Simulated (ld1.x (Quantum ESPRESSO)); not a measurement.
**An all-electron radial function and its pseudo partner (astatine)**

Columns: radius, all-electron u(r) and pseudo u(r) of the 5d shell (level -58.80 eV) of astatine in the configuration [Xe] 4f14 5d10 6s2 6p3; LDA (PZ), scalar-relativistic, TM scheme, ld1.x (Quantum ESPRESSO) 7.5.

```
r (bohr)  all-electron  pseudo
   0.105        0.3818  0.0063
   0.210       -0.2494  0.0481
   0.315       -0.5679  0.1487
   0.420       -0.3057  0.3109
   0.525        0.1587  0.5151
   0.630        0.5783  0.7261
   0.735        0.8681  0.9055
   0.840        1.0259  1.0246
   0.945        1.0797  1.0734
   1.050        1.0619  1.0590
   1.155        0.9999  0.9994
   1.260        0.9141  0.9140
   1.365        0.8181  0.8181
   1.470        0.7210  0.7210
   1.575        0.6280  0.6280
   1.680        0.5421  0.5421
   1.785        0.4646  0.4646
   1.890        0.3959  0.3959
   1.995        0.3358  0.3358
   2.100        0.2836  0.2836
   2.205        0.2388  0.2388
   2.310        0.2005  0.2005
   2.415        0.1679  0.1679
   2.520        0.1403  0.1403
   2.625        0.1171  0.1171
   2.730        0.0975  0.0975
```

(1) How many radial nodes do the two functions have?

(2) At about which radius was the pseudo-wave matched?

(3) Is the pseudo-wave norm-conserving?

Results:

(1) The all-electron 5d function has n − l − 1 = 2; the pseudo-wave has 0, since the states of the same l below it are removed with the core.

(2) 1.35 bohr, where the columns begin to agree (steps of 0.10 bohr).

(3) Yes: the TM scheme keeps the norm inside the radius equal to the all-electron one, which fixes the energy derivative of the logarithmic derivative at the level.

Timing: the calculation behind this took 2.1 s on one thread (processor not recorded).
